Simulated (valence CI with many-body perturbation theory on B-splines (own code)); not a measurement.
Values are calculated unless marked as measured or tabulated.
Hyperfine factors and g values of Pa60+

Method: configuration interaction combined with many-body perturbation theory (CI+MBPT): three valence electrons over a frozen Dirac-Fock core [Ar] 3d10, radial functions for each j: 11 s, 11 p, 9 d, 7 f, 5 g, 2 h, 1 i, with the one-electron correlation potential Σ1, the two-electron term Σ2, the three-electron term Σ3, Breit, model QED; selected CI, second order for the rest (own B-spline code, finite nucleus).

No measured spectrum was set against this ion. As an estimate, large intervals hold to a few tenths of a per cent, small ones and those within an open d or f shell to about a per cent.

A/g_I is the dipole constant over the nuclear g factor μ/I (μ in nuclear magnetons, uniformly magnetised nucleus), B/Q the quadrupole constant per barn. Both hold the static response of the core; the bare values leave it out. Large factors of s and p1/2 electrons are usually good to 5 to 10 %; those of open d and f shells near neutrality can be off by tens of per cent, and small factors of p3/2, d and f electrons come from cancelling terms and can be off by a factor of two or in sign, in half-filled shells by more. B is blank for J = 1/2, where it vanishes, and for nearly pure S terms. Energies count from the lowest level.

Levels are named by their leading jj configuration (3d3/2^4 stands for four electrons in 3d with j = 3/2), which in mixed levels can hold well under half, so a name can repeat and another be missing. Letters in brackets count levels of one name in rising energy.

| Level | E (eV) | g | A/g_I (MHz) | A/g_I bare | B/Q (MHz/b) | B/Q bare |
| --- | --- | --- | --- | --- | --- | --- |
| (4s^2 4p1/2) J=1/2 | 0.00 | 0.653 | 1800000 | 1750000 |  |  |
| (4s 4p1/2^2) J=1/2 | 144.41 | 2.083 | 5090000 | 4950000 |  |  |
| (4s^2 4p3/2) J=3/2 | 297.81 | 1.325 | 138000 | 133000 | 293000 | 286000 |
| (4s 4p1/2 4p3/2) J=3/2 [a] | 423.09 | 1.633 | 1090000 | 1060000 | 239000 | 233000 |
| (4s 4p1/2 4p3/2) J=5/2 | 434.89 | 1.337 | 1450000 | 1410000 | 247000 | 240000 |
| (4s 4p1/2 4p3/2) J=3/2 [b] | 450.60 | 1.003 | 84200 | 81500 | 154000 | 150000 |
| (4s 4p1/2 4p3/2) J=1/2 | 453.05 | 1.281 | -2030000 | -1980000 |  |  |
| (4s^2 4d3/2) J=3/2 | 522.26 | 0.803 | 52500 | 53200 | 52000 | 51700 |
| (4s^2 4d5/2) J=5/2 | 581.21 | 1.197 | 43700 | 43900 | 52300 | 51700 |
| (4p1/2^2 4p3/2) J=3/2 | 594.12 | 1.315 | 144000 | 140000 | 276000 | 269000 |
| (4s 4p1/2 4d3/2) J=3/2 [a] | 636.38 | 0.508 | -440000 | -427000 | 55000 | 54300 |
| (4s 4p1/2 4d3/2) J=5/2 | 647.43 | 1.022 | 1400000 | 1360000 | 29400 | 29700 |
| (4s 4p1/2 4d3/2) J=1/2 | 664.87 | 0.414 | -2180000 | -2120000 |  |  |
| (4s 4p1/2 4d3/2) J=3/2 [b] | 667.89 | 1.260 | 1390000 | 1350000 | 36400 | 35800 |
| (4s 4p1/2 4d5/2) J=5/2 [a] | 708.48 | 1.360 | 482000 | 471000 | 53300 | 52500 |
| (4s 4p1/2 4d5/2) J=7/2 | 717.19 | 1.237 | 994000 | 969000 | 19600 | 19800 |
| (4s 4p1/2 4d5/2) J=5/2 [b] | 725.18 | 1.032 | -14700 | -12500 | 59900 | 58900 |
| (4s 4p1/2 4d5/2) J=3/2 | 727.44 | 1.111 | -1250000 | -1220000 | 25000 | 24800 |
| (4s 4p3/2^2) J=5/2 | 727.89 | 1.440 | 1130000 | 1100000 | 53200 | 51900 |
| (4s 4p3/2^2) J=1/2 | 750.39 | 1.944 | 5130000 | 4990000 |  |  |
| (4s 4p3/2^2) J=3/2 | 754.68 | 1.194 | -856000 | -833000 | -39600 | -38700 |
| (4p1/2^2 4d3/2) J=3/2 | 802.85 | 0.780 | 69100 | 67600 | 53100 | 52700 |
| (4s^2 4f5/2) J=5/2 | 810.75 | 0.851 | 7530 | 9050 | 19400 | 17600 |
| (4s^2 4f7/2) J=7/2 | 830.06 | 1.138 | 19000 | 19800 | 18500 | 15900 |
| (4p1/2^2 4d5/2) J=5/2 | 872.76 | 1.190 | 4500 | 7340 | 44400 | 43900 |
| (4p1/2 4p3/2^2) J=3/2 | 886.72 | 1.442 | -184000 | -179000 | 16200 | 15800 |
| (4p1/2 4p3/2^2) J=5/2 | 888.42 | 1.180 | 487000 | 473000 | 14800 | 14400 |
| (4p1/2 4p3/2^2) J=1/2 | 898.99 | 0.657 | 1800000 | 1740000 |  |  |
| (4s 4p1/2 4f5/2) J=5/2 [a] | 937.28 | 0.710 | -295000 | -286000 | 15100 | 13500 |
| (4s 4p3/2 4d3/2) J=3/2 [a] | 945.58 | 1.289 | 600000 | 584000 | -4200 | -4640 |
| (4s 4p3/2 4d3/2) J=1/2 [a] | 945.78 | 2.246 | 2480000 | 2410000 |  |  |
| (4s 4p3/2 4d3/2) J=5/2 [a] | 946.09 | 1.236 | 740000 | 720000 | 108000 | 105000 |
| (4s 4p1/2 4f5/2) J=7/2 | 946.17 | 0.999 | 958000 | 933000 | -11500 | -12500 |
| (4s 4p3/2 4d3/2) J=7/2 | 951.40 | 1.229 | 806000 | 784000 | 315000 | 308000 |
| (4s 4p1/2 4f5/2) J=5/2 [b] | 952.22 | 1.058 | 669000 | 653000 | 38300 | 36500 |
| (4s 4p1/2 4f5/2) J=3/2 | 953.00 | 0.642 | -1350000 | -1310000 | -2410 | -3050 |
| (4s 4p1/2 4f7/2) J=7/2 [a] | 958.36 | 1.219 | 234000 | 229000 | 11500 | 9050 |
| (4s 4p3/2 4d3/2) J=3/2 [b] | 967.23 | 0.979 | 219000 | 214000 | -158000 | -153000 |
| (4s 4p1/2 4f7/2) J=9/2 | 967.74 | 1.185 | 771000 | 751000 | -23400 | -24900 |
| (4s 4p1/2 4f7/2) J=7/2 [b] | 970.98 | 1.059 | 32900 | 33600 | 43900 | 40900 |

Task: Take the isotope of mass number 231, with I = 3/2, μ = 1.99 μN and Q = -1.72 b. What is the hyperfine structure of (4s 4p1/2 4p3/2) J=3/2 [b]?

Result: From the table A = 112000 MHz, B = -264000 MHz. Shifts from the centre of gravity in MHz: F = 0: -750000, F = 1: -374000, F = 2: 114000, F = 3: 186000.

Run time: the run behind this took 1.8 min (wall time) on one thread of Arm Neoverse V1. The host was shared with other jobs, which can slow a run.
